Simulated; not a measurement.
Reaction (redistribution): `[CH3][GeH2][CH2]Cl` + `N[SiH2][SiH2]Cl` → `[CH3][GeH2][SiH2]Cl` + `N[SiH2]CCl`

Computed with an electronic-structure code on PBE0-D4/def2-TZVP structures; ΔE is electronic, products minus reactants. CCSD(T)/CBS adds triple-zeta CCSD(T) − MP2 to the extrapolated MP2 energy (def2 sets, frozen cores). DFT in def2-TZVPP. B3LYP here is the variant with VWN-RPA as its local correlation; programs differ in this. For Ge outer-core shells are correlated without core-valence functions, which leaves a few kJ/mol of doubt a bond. Scalar relativity is left out up to krypton. One conformer a species, not always the lowest.

| level | ΔE (kJ/mol) | difference from CCSD(T)/CBS |
| --- | --- | --- |
| PBE-D4 | -32.4 | 1.6 |
| r2SCAN-D4 | -35.9 | -1.9 |
| PBE0-D4 | -33.6 | 0.4 |
| B3LYP-D4 | -35.0 | -1.0 |
| ωB97X-V | -32.6 | 1.4 |
| ωB97M-V | -37.8 | -3.8 |
| B2PLYP | -35.2 | -1.2 |
| PBE | -32.9 | 1.1 |
| r2SCAN | -36.0 | -2.0 |
| PBE0 | -34.0 | 0.0 |
| B3LYP | -35.8 | -1.8 |
| HF/def2-TZVPP | -35.7 | -1.7 |
| MP2/def2-TZVPP | -33.8 | 0.2 |
| SCS-MP2/def2-TZVPP | -33.1 | 0.9 |
| CCSD/def2-TZVPP | -32.7 | 1.3 |
| CCSD(T)/def2-TZVPP | -32.3 | 1.7 |
| HF/def2-QZVPP | -36.1 | -2.1 |
| MP2/def2-QZVPP | -34.9 | -0.9 |
| SCS-MP2/def2-QZVPP | -33.8 | 0.2 |
| HF/CBS(def2) | -36.1 | -2.1 |
| MP2/CBS(def2) | -35.5 | -1.5 |
| CCSD/CBS(def2) | -34.4 | -0.4 |
| CCSD(T)/CBS | -34.0 | 0 |

Largest T1 diagnostic among the species: 0.010.

CCSD(T)/CBS has its own doubt, a few kJ/mol and more with outer-core shells, so smaller differences from it don't rank the levels.

Wall times of runs on species here (10 to 11 atoms): PBE-D4/def2-TZVPP single point (4 runs), 2 to 4.2 s each; B3LYP-D4/def2-TZVPP single point (4 runs), 3.6 to 8 s each; MP2/def2-QZVPP single point (4 runs), 16 to 38 s each; CCSD(T)/def2-TZVPP single point (4 runs), 90 s to 7.2 min each. They ran on 2 to 4 threads of Arm Neoverse V1 or Intel Xeon 6975P-C. The hosts were shared, and the program was a development build.
